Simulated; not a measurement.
Ligand exchange: SiH(CH3)Cl2 + C2H8O2Si2 → CH6Cl2Si2 + C2H6O2Si

Species: SiH(CH3)Cl2 (methyldichlorosilane), singlet; C2H8O2Si2 `C=C[Si](O)(O)[SiH3]`, singlet; CH6Cl2Si2 `[SiH3]C[SiH](Cl)Cl`, singlet; C2H6O2Si `C=C[SiH](O)O`, singlet. The partners trade H for SiH3: C–H and Si–SiH3 bonds give way to C–SiH3 and Si–H.

Shapes, held fixed at every level: PBE0-D4/def2-TZVP. Flexible molecules stand in one conformer, not always the lowest. Programs: an electronic-structure code. Electronic energies: no zero-point or thermal term.

```json
{"level": "r2SCAN-D4/def2-TZVPP", "kind": "meta-GGA", "ΔE (kJ/mol)": "-4.4", "less CCSD(T)/CBS estimate": "+7.6"}
{"level": "B3LYP-D4/def2-TZVPP", "kind": "global hybrid", "ΔE (kJ/mol)": "-5.4", "less CCSD(T)/CBS estimate": "+6.6"}
{"level": "PBE0-D4/def2-TZVPP", "kind": "global hybrid", "ΔE (kJ/mol)": "-1.0", "less CCSD(T)/CBS estimate": "+11.0"}
{"level": "wB97M-V/def2-TZVPP", "kind": "range-separated hybrid", "ΔE (kJ/mol)": "-14.6", "less CCSD(T)/CBS estimate": "-2.6"}
{"level": "wB97X-V/def2-TZVPP", "kind": "range-separated hybrid", "ΔE (kJ/mol)": "-8.2", "less CCSD(T)/CBS estimate": "+3.8"}
{"level": "CCSD(T)/def2-TZVPP", "kind": "coupled cluster or CI", "ΔE (kJ/mol)": "-12.1", "less CCSD(T)/CBS estimate": "-0.1"}
{"level": "CCSD/def2-TZVPP", "kind": "coupled cluster or CI", "ΔE (kJ/mol)": "-12.9", "less CCSD(T)/CBS estimate": "-0.9"}
{"level": "CCSD(T)/CBS estimate", "kind": "coupled cluster or CI", "ΔE (kJ/mol)": "-12.0", "less CCSD(T)/CBS estimate": "0.0"}
```

The highest level, CCSD(T)/CBS estimate, gives ΔE = -12.0 kJ/mol; the levels span -14.6 to -1.0. The column of differences is taken from that level and isn't an error. No measured value is set beside it here. The CBS estimate extrapolates MP2 from def2-TZVPP and def2-QZVPP and adds CCSD(T) − MP2 in the triple-zeta set, cores frozen.

Run times: 27 of the runs behind this (inputs of 8 to 14 atoms) took 2 s to 4.6 min of wall time each (median 6.5 s), on 2 to 4 threads of various AMD EPYC and Arm Neoverse processors (where recorded), plus one NVIDIA H100 GPU for 6 of the runs. Some hosts and some GPUs were shared, and the program was a development build.
